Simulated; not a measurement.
An input meant for the cluster TiSi₆⁺ (charge 1, doublet).

```yaml
crystal:
  periodic: [true, true, true]
  atoms:
    - {symbol: Ti, position_ang: [1.044681, -0.345364, -1.650099]}
    - {symbol: Si, position_ang: [0.250209, 0.106281, 2.501247]}
    - {symbol: Si, position_ang: [-1.215251, 0.315390, 0.642625]}
    - {symbol: Si, position_ang: [-0.628083, 1.507703, -1.331580]}
    - {symbol: Si, position_ang: [0.631888, -1.357585, 0.574905]}
    - {symbol: Si, position_ang: [1.171213, 1.016764, 0.418776]}
    - {symbol: Si, position_ang: [-1.254647, -1.243200, -1.155874]}
basis:
  gaussian: {orbitals: def2-mTZVP}
total_charge: 1
magnetization: {spin_polarized: true, initial_magnetization: 1}
hamiltonian: {xc: {name: HSE06}, pseudopotentials: {relativity: none}}
output: {forces: true}
```

```sh
$ dft run in.yaml --threads 4 --pin off --events-out ev --progress --plain --max-ram 4787MiB
```

Output, abridged:

```
Error: YAML parse error: error: line 2 column 3: crystal: missing field `lattice` (a structure is typed as `lattice` and `atoms`, a molecule's as `atoms` in Å alone, or read from a run's directory, `checkpoint`)
 --> <input>:2:3
1 | crystal:
2 |   periodic: [true, true, true]
3 |   atoms:
4 |     - {symbol: Ti, position_ang: [1.044681, -0.345364, -1.650099]}
```

In this input the species is marked periodic without a cell. The input was rejected before any iteration.

The run behind this (7 atoms in its input) lasted 0.05 s of wall time on 4 threads of Arm Neoverse V2. The host was shared with other jobs. The program was a development build.
